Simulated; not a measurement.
Reactions of `O[SiH2][SiH](S)Cl`.

Isolated molecules relaxed with PBE0-D4/def2-TZVP; ΔE leaves out vibrations. CCSD(T)/CBS adds triple-zeta CCSD(T) − MP2 to the extrapolated MP2 energy (def2 sets, frozen cores). This one scheme is used for every species. Elements past krypton have def2 core potentials. For Ge, In outer-core shells are correlated without core-valence functions, which leaves a few kJ/mol of doubt a bond. Scalar relativity is left out up to krypton. One conformer a species, not always the lowest.

Question: Order these by ΔE at CCSD(T)/CBS, lowest first. (Estimate.)
A. `O[SiH2][SiH](S)Cl` + `C[SiH](O)S` → `C[SiH](S)Cl` + `O[SiH2][SiH](O)S`
B. `O[SiH2][SiH](S)Cl` + `BO` → `BO[SiH](S)Cl` + `O[SiH3]`
C. `O[SiH2][SiH](S)Cl` + `[OH][In]([Cl])[O][SiH3]` → `O[SiH2][SiH](Cl)Cl` + `[OH][In]([SH])[O][SiH3]`
D. `O[SiH2][SiH](S)Cl` + `N[SiH](O)Cl` → `O[SiH2]N[SiH](O)Cl` + `S[SiH2]Cl`
E. `O[SiH2][SiH](S)Cl` + `[SH][GeH2][Cl]` → `S[SiH](Cl)Cl` + `O[SiH2][GeH2][SH]`
F. `O[SiH2][SiH](S)Cl` + `O[SiH](O)S` → `O[SiH2]S[SiH](O)O` + `S[SiH2]Cl`

Answer: B (-96.2 kJ/mol), F (-86.8 kJ/mol), D (-76.1 kJ/mol), E (-34.2 kJ/mol), C (-18.5 kJ/mol), A (+6.5 kJ/mol).

Largest T1 diagnostic: 0.016, for `[OH][In]([SH])[O][SiH3]`.

Wall times of runs on species here: PBE0-D4/def2-TZVP vibrational analysis (12 runs), 13 s to 4.5 min each. They ran on 2 to 4 threads of various Arm Neoverse and Intel Xeon processors (where recorded). Some shared hosts; development build.
